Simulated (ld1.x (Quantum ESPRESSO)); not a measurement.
technetium (Tc): TM pseudisation with PBE, fully relativistic reference atom.

The input file (ld1.x (Quantum ESPRESSO) 7.5):

```
&input
   title='Tc', zed=43., rel=2, dft='PBE', iswitch=3,
   config='[Kr] 4d5 5s1 5p0', rel_dist='average',
   nld=5, rlderiv=3.80, eminld=-3.0, emaxld=5.0, deld=0.02
 /
 &inputp
   pseudotype=2, tm=.true., lloc=0,
   nlcc=.false.,
   file_pseudopw='Tc.UPF', file_wfcaegen='ae.wfc', file_wfcncgen='nc.wfc', file_beta='beta', file_chi='chi'
 /
3
5P  2  1   0.00   0.00  3.50  3.50  0.0
4D  3  2   5.00   0.00  1.70  1.70  0.0
5S  1  0   1.00   0.00  2.45  2.45  0.0
 &test
   configts(1)='4d5 5s1 5p0'
 /
```

Command:

```bash
ld1.x < Tc.in > Tc.out
```

Output (shortened: banner, matrices, multipoles, cross overlaps and the repeated all-electron block are left out):

```
Program LD1 v.7.5
     --------------------------- All-electron run ----------------------------

     Tc
     dirac relativistic calculation

     atomic number is 43.00
     dft =PBE   lsd =0 sic =0 latt =0  beta=0.20 tr2=1.0E-14
     Exchange-correlation= PBE
                           (   1   4   3   4   0   0   0)
     mesh =1231 r(mesh) = 100.86670 a.u. xmin = -7.00 dx = 0.01250
     1 Ry =  13.60569312 eV, c = 137.03599908

     n l j   nl                  e(Ry)          e(Ha)          e(eV)
     Spin orbit split results
     1 0 0.5 1S 1( 2.00)     -1533.6135      -766.8067    -20865.8741
     2 0 0.5 2S 1( 2.00)      -219.2297      -109.6149     -2982.7721
     2 1 0.5 2P 1( 2.00)      -202.1945      -101.0972     -2750.9960
     2 1 1.5 2P 1( 4.00)      -193.5029       -96.7514     -2632.7405
     3 0 0.5 3S 1( 2.00)       -38.6478       -19.3239      -525.8304
     3 1 0.5 3P 1( 2.00)       -32.1020       -16.0510      -436.7697
     3 1 1.5 3P 1( 4.00)       -30.6486       -15.3243      -416.9955
     4 0 0.5 4S 1( 2.00)        -5.9464        -2.9732       -80.9049
     4 1 0.5 4P 1( 2.00)        -4.0363        -2.0182       -54.9171
     4 1 1.5 4P 1( 4.00)        -3.8200        -1.9100       -51.9733
     3 2 1.5 3D 1( 4.00)       -19.0725        -9.5363      -259.4951
     3 2 2.5 3D 1( 6.00)       -18.7932        -9.3966      -255.6943
     4 2 1.5 4D 1( 2.00)        -1.0490        -0.5245       -14.2722
     4 2 2.5 4D 1( 3.00)        -1.0273        -0.5136       -13.9768
     5 0 0.5 5S 1( 1.00)        -0.8373        -0.4187       -11.3922
     5 1 0.5 5P 1( 0.00)        -0.5161        -0.2580        -7.0218
     5 1 1.5 5P 1( 0.00)        -0.4995        -0.2498        -6.7964
     Averaged results
     1 0     1S 1( 2.00)     -1533.6135      -766.8067    -20865.8741
     2 0     2S 1( 2.00)      -219.2297      -109.6149     -2982.7721
     2 1     2P 1( 6.00)      -196.4001       -98.2000     -2672.1590
     3 0     3S 1( 2.00)       -38.6478       -19.3239      -525.8304
     3 1     3P 1( 6.00)       -31.1331       -15.5665      -423.5869
     4 0     4S 1( 2.00)        -5.9464        -2.9732       -80.9049
     4 1     4P 1( 6.00)        -3.8921        -1.9460       -52.9545
     3 2     3D 1(10.00)       -18.9049        -9.4525      -257.2146
     4 2     4D 1( 5.00)        -1.0360        -0.5180       -14.0949
     5 0     5S 1( 1.00)        -0.8373        -0.4187       -11.3922
     5 1     5P 1( 0.00)        -0.5051        -0.2525        -6.8716

     final scf error:  3.9E-15 reached in  29 iterations

     Etot =   -8571.948243 Ry,   -4285.974121 Ha, -116627.297255 eV

     Ekin =    8904.316672 Ry,    4452.158336 Ha,  121149.400111 eV
     Encl =  -20691.019127 Ry,  -10345.509564 Ha, -281515.656644 eV
     Eh   =    3471.319426 Ry,    1735.659713 Ha,   47229.706846 eV
     Exc  =    -256.565214 Ry,    -128.282607 Ha,   -3490.747568 eV

     normalization and overlap integrals

     s(1S/1S) =  1.000000  <r> =   0.0343  <r2> =    0.0016  r(max) =   0.0224
     s(2S/2S) =  1.000000  <r> =   0.1492  <r2> =    0.0263  r(max) =   0.1257
     s(2P/2P) =  1.000000  <r> =   0.1271  <r2> =    0.0198  r(max) =   0.0979
     s(2P/2P) =  1.000000  <r> =   0.1318  <r2> =    0.0212  r(max) =   0.1017
     s(3S/3S) =  1.000000  <r> =   0.4152  <r2> =    0.1975  r(max) =   0.3730
     s(3P/3P) =  1.000000  <r> =   0.4090  <r2> =    0.1949  r(max) =   0.3593
     s(3P/3P) =  1.000000  <r> =   0.4196  <r2> =    0.2049  r(max) =   0.3684
     s(4S/4S) =  1.000000  <r> =   1.0580  <r2> =    1.2686  r(max) =   0.9525
     s(4P/4P) =  1.000000  <r> =   1.1521  <r2> =    1.5209  r(max) =   1.0013
     s(4P/4P) =  1.000000  <r> =   1.1822  <r2> =    1.6017  r(max) =   1.0266
     s(3D/3D) =  1.000000  <r> =   0.3970  <r2> =    0.1892  r(max) =   0.3092
     s(3D/3D) =  1.000000  <r> =   0.4005  <r2> =    0.1924  r(max) =   0.3131
     s(4D/4D) =  1.000000  <r> =   1.6595  <r2> =    3.3344  r(max) =   1.2540
     s(4D/4D) =  1.000000  <r> =   1.6781  <r2> =    3.4115  r(max) =   1.2697
     s(5S/5S) =  1.000000  <r> =   3.0363  <r2> =   10.4443  r(max) =   2.6216
     s(5P/5P) =  1.000000  <r> =   3.7867  <r2> =   16.3345  r(max) =   3.2021
     s(5P/5P) =  1.000000  <r> =   3.8795  <r2> =   17.1299  r(max) =   3.2831

     ------------------------ End of All-electron run ------------------------

     --------------------- Generating NC pseudopotential ---------------------

      Generating local pot.: lloc=0, matching radius rcloc =   2.4500

     Fully relativistic calculation: |psi|^2

     Wfc 5P LC norm =  0.99997238 SC norm =  0.00002743 missing  0.00000019

     Wfc 5P LC norm =  0.99997360 SC norm =  0.00002416 missing  0.00000224

     Wfc 4D LC norm =  0.99985935 SC norm =  0.00014064 missing  0.00000001

     Wfc 4D LC norm =  0.99986208 SC norm =  0.00013776 missing  0.00000016

      Wfc   5P  rcut= 3.539  Using Troullier-Martins method

      Wfc   5P  rcut= 3.539  Using Troullier-Martins method

      Wfc   4D  rcut= 1.714  Using Troullier-Martins method

      Wfc   4D  rcut= 1.714  Using Troullier-Martins method

     ------------------- End of pseudopotential generation -------------------

     Computing logarithmic derivative in   3.79077
     Computing logarithmic derivative in   3.79077
     Computing the partial wave expansion
       no projector for channel:   0
     R is outside the sphere for l=    1 j= 0.50
     R is outside the sphere for l=    1 j= 1.50
     R is outside the sphere for l=    2 j= 1.50
     R is outside the sphere for l=    2 j= 2.50

     ---------------------- Testing the pseudopotential ----------------------

     Tc
     dirac relativistic calculation

     atomic number is 43.00   valence charge is  7.00
     dft =PBE   lsd =0 sic =0 latt =0  beta=0.20 tr2=1.0E-14
     mesh =1231 r(mesh) = 100.86670 xmin = -7.00 dx = 0.01250

     n l  j  nl             e AE (Ry)       e PS (Ry)    De AE-PS (Ry)
     3 2 1.5 4D   1( 2.00)       -1.04899       -1.04898       -0.00001
     3 2 2.5 4D   1( 3.00)       -1.02727       -1.02729        0.00001
     1 0 0.5 5S   1( 1.00)       -0.83731       -0.83731        0.00000
     2 1 0.5 5P   1( 0.00)       -0.51610       -0.51610       -0.00000
     2 1 1.5 5P   1( 0.00)       -0.49953       -0.49953        0.00000

     eps = 5.2E-15  iter = 30

     Etot =   -8571.948243 Ry,   -4285.974121 Ha, -116627.297255 eV
     Etotps =   -22.132279 Ry,     -11.066140 Ha,    -301.125003 eV

     Ekin =      23.364926 Ry,      11.682463 Ha,     317.896008 eV
     Encl =     -31.353562 Ry,     -15.676781 Ha,    -426.586939 eV
     Ehrt =      17.375151 Ry,       8.687576 Ha,     236.400976 eV
     Ecxc =      -4.301880 Ry,      -2.150940 Ha,     -58.530063 eV
     Epseu=     -27.216914 Ry,     -13.608457 Ha,    -370.304984 eV

     ---------------------- End of pseudopotential test ----------------------
```

Generation and configuration tests took about 2.3 s on one core of a shared server CPU.
